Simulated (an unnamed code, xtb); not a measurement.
Relaxing a trial structure of C2H7BO

The starting geometry of this gas-phase singlet was built from a drawn formula by distance geometry and a force field; its bonds are those of `[BH3-][CH+]OC`.

| atom | x (Å) | y (Å) | z (Å) |
| --- | --- | --- | --- |
| C | -0.2459 | -0.3850 | -0.3886 |
| C | -0.1543 | -1.2431 | 1.7182 |
| B | 0.6861 | 0.8341 | -0.7112 |
| O | 0.1886 | -1.4719 | 0.3551 |
| H | 0.2547 | 1.8562 | -0.2928 |
| H | 1.7836 | 0.6255 | -0.2560 |
| H | 0.7805 | 0.9259 | -1.9196 |
| H | -1.2904 | -0.3942 | -0.7238 |
| H | 0.2198 | -2.1065 | 2.2678 |
| H | -1.2657 | -1.1670 | 1.8479 |
| H | 0.3705 | -0.3807 | 2.1198 |

**Question.** Predict what becomes of its bonds when it is optimised with r2SCAN-D4/def2-SVP.

**Answer.** It rearranges to `BCOC`. Contacts that open: B3–H5 (1.19 → 2.17 Å). Contacts that close: C1–H5 (2.30 → 1.12 Å).

The energy falls by 1.92 eV over 25 steps:

| step | E − E(last) (eV) |
| --- | --- |
| 1 | 1.925 |
| 4 | 1.303 |
| 6 | 0.867 |
| 9 | 0.551 |
| 12 | 0.290 |
| 14 | 0.121 |
| 17 | 0.027 |
| 20 | 0.003 |
| 22 | 0.000 |
| 25 | 0.000 |

Final geometry (Å):

```xyz
11

C     0.0452    0.1379   -0.0811
C    -0.2479   -1.2433    1.7817
B     0.9604    0.6315   -1.2319
O     0.6157   -0.8308    0.7599
H    -0.2879    1.0407    0.4928
H     2.0800    0.2107   -1.3877
H     0.5138    1.4661   -1.9840
H    -0.9090   -0.2245   -0.5431
H     0.2779   -1.9967    2.3860
H    -1.1790   -1.6972    1.3812
H    -0.5418   -0.4009    2.4431
```

From the same start GFN2-xTB reaches the same bonding as this run.

The end wasn't checked by frequencies. Run with the unnamed code, 37 s on 2 threads of Arm Neoverse V2, on a shared host.
